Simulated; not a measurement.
Gas-phase electronic energies from the program, PBE0-D4/def2-TZVP geometries. CCSD(T)/CBS adds triple-zeta CCSD(T) − MP2 to the extrapolated MP2 energy (def2 sets, frozen cores). Functionals use def2-TZVPP. B3LYP here is the variant with VWN-RPA as its local correlation; programs differ in this. One conformer a species, not always the lowest.

`O[SiH2]C[SiH](O)F` + `[SiH3]O[SiH3]` → `O[SiH2][SiH2]O[SiH3]` + `C[SiH](O)F`  (formal exchange of groups at the Si–C bond)

| level | ΔE (kcal/mol) |
| --- | --- |
| B3LYP-D4 | 8.4 |
| PBE | 5.6 |
| CCSD(T)/def2-TZVPP | 10.3 |
| HF/CBS(def2) | 10.7 |

Task: What does CCSD(T)/CBS give? (Estimate.)

Result: Computed: +9.9 kcal/mol. The listed levels differ from it by -1.5, -4.3, 0.4, 0.8 kcal/mol.

Largest T1 diagnostic among the species: 0.012.

From PBE to PBE0 (25 % exact exchange), in def2-TZVPP and without D4, ΔE moves by +1.6 kcal/mol.

CCSD(T)/CBS has its own doubt, a few kJ/mol and more with outer-core shells, so smaller differences from it don't rank the levels.

Wall times of runs on species here: PBE0-D4/def2-TZVP vibrational analysis (3 runs), 40 s to 4 min each. They ran on 2 to 4 threads of Arm Neoverse V1 or Arm Neoverse V2 (where recorded). Some shared hosts; development build.
